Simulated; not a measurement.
Reactions of `O[SiH2]SC[SiH3]`.

Isolated molecules relaxed with PBE0-D4/def2-TZVP; ΔE leaves out vibrations. CCSD(T)/CBS adds triple-zeta CCSD(T) − MP2 to the extrapolated MP2 energy (def2 sets, frozen cores). For Ga, Ge outer-core shells are correlated without core-valence functions, which leaves a few kJ/mol of doubt a bond. Scalar relativity is left out up to krypton. Each species was taken in one conformer, which may not be the lowest.

Task: Order these by ΔE at CCSD(T)/CBS, lowest first. (An estimate is asked.)
A. `O[SiH2]SC[SiH3]` + `NC(N)S` → `NC(S)N[SiH3]` + `CS[SiH2]O`
B. `O[SiH2]SC[SiH3]` + `[F][GeH3]` → `O[SiH2][GeH2][F]` + `[SiH3]CS`
C. `O[SiH2]SC[SiH3]` + `[NH2][GaH][OH]` → `[NH2][GaH][O][SiH2]O` + `[SiH3]CS`
D. `O[SiH2]SC[SiH3]` + `N[SiH2]BF` → `N[SiH]([SiH3])BF` + `CS[SiH2]O`

Result: C (-72.4 kJ/mol), A (-60.1 kJ/mol), D (-14.3 kJ/mol), B (+56.0 kJ/mol).

Largest T1 diagnostic: 0.014, for `[NH2][GaH][OH]`.

Wall-clock times of runs on species here: PBE0-D4/def2-TZVP vibrational analysis (7 runs), 36 s to 4.2 min each. They ran on 2 to 4 threads of Arm Neoverse V1 (where recorded). Some shared hosts; development build.
